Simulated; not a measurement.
Candidate structures and what became of them. [H5O4Si]+, drawn as O[Si](O)(O)[OH2+]. Multiplicity 1 throughout.

Atoms are numbered as in this geometry, which each start damages in one way:

```xyz
10

O      0.5450    -0.4142     1.5966
Si     0.3197    -0.0735     0.0653
O      0.2115    -1.2296    -1.0241
O      0.9285     1.3355    -0.3379
O     -1.4442     0.3746    -0.0872
H      0.3440    -1.2215     2.0690
H      0.9023    -1.7739    -1.3922
H      1.7697     1.7102    -0.0836
H     -1.6605     1.3108     0.0313
H     -1.9160    -0.0183    -0.8372
```
Charge +1, spin multiplicity 1.

A. positions of Si2 and O3 exchanged
B. all coordinates scaled by 1.25
C. all coordinates scaled by 0.88
D. bond O5-H10 stretched by 1.4 A

Q: Say which proposals end with the intended bond graph after optimisation with PBE0/def2-TZVP, restricted.

A: B, C, D. The others end as: A → lost O–Si, Si–O, O–H; formed O–O, Si–H, O–O (bonds: 4 H–O, 1 H–Si, 2 O–O, 2 O–Si).

```tsv
	first stationary point	ΔE (kcal/mol)
A	minimum	256.0
B	minimum	0.0
C	minimum	0.0
D	minimum	0.0
```

ΔE is the electronic energy of the final structure above the lowest one found. Bonds are judged by distance (1.2 times the sum of covalent radii, 1.32 for bridging hydrogen, 1.5 where pieces are held stiffly; atoms across a flat four-ring of two O, N, S or halogen bridges, and doubly bridged s-block atoms, are not joined). These are local relaxations, not a global search.
